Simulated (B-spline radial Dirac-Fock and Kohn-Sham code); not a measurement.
# How the binding energies of Ra⁶⁶⁺ add up

System: Ra⁶⁶⁺, [Ar] 3d4; nuclear rms radius 5.7211 fm (A = 226).

Calculated with a radial B-spline solver, using Dirac-Fock (average of configuration) total-energy differences with a finite nucleus, the Breit interaction including its frequency dependence, and self-energy and vacuum-polarisation corrections. Correlation and solid-state effects are left out. Energies are counted from the vacuum level.

All terms are in eV, carry their sign (relaxation lowers the binding energy) and add up to the binding energy; ⟨r⟩ is the mean radius of the orbital in the initial state.

```
  subshell  −ε (Koopmans)  relaxation    Gaunt  retardation  self-energy  vacuum polarisation  binding energy  ⟨r⟩ (bohr)
    K (1s)       109633.8      -46.14  -455.65        43.54      -286.15                67.04        108956.5       0.015
   L1 (2s)        24231.6      -13.23   -54.86         4.08       -46.13                10.31         24131.8       0.060
L2 (2p1/2)        23519.2      -17.04   -89.95         8.09        -3.35                 1.04         23418.0       0.049
L3 (2p3/2)        20402.6      -13.45   -57.72        12.98        -4.38                -0.28         20339.8       0.058
   M1 (3s)         9213.6       -1.87   -13.09         1.22       -11.95                 2.63          9190.5       0.150
M2 (3p1/2)         8913.3       -2.37   -21.25         2.01        -1.32                 0.32          8890.7       0.141
M3 (3p3/2)         8120.1       -1.78   -13.83         3.47        -1.43                -0.07          8106.4       0.156
 M4,5 (3d)         7635.1       -2.46    -7.90         1.39         0.28                -0.08          7626.3       0.138
```

For the deepest level, K (1s), the Breit terms make up -0.378 % of the binding energy, QED -0.201 % and orbital relaxation -0.042 %.

Spin-orbit splittings: 2p 3078.2 eV, 3p 784.3 eV.

Going to the tabulated ground configuration of the next ion removes an electron from M4,5 (3d), computed at 7626.3 eV. NIST lists 7720 ± 40 eV as the ionisation energy of this species (theoretical), +93.70 eV from the computed value. Where a p, d or f shell is open in either ion the computed value averages over both j values and all terms, while the table refers to the lowest levels; that difference holds spin-orbit splitting (largest in heavy or highly charged ions), term energies where several electrons share open shells, and correlation, and it can reach 10 % or more.
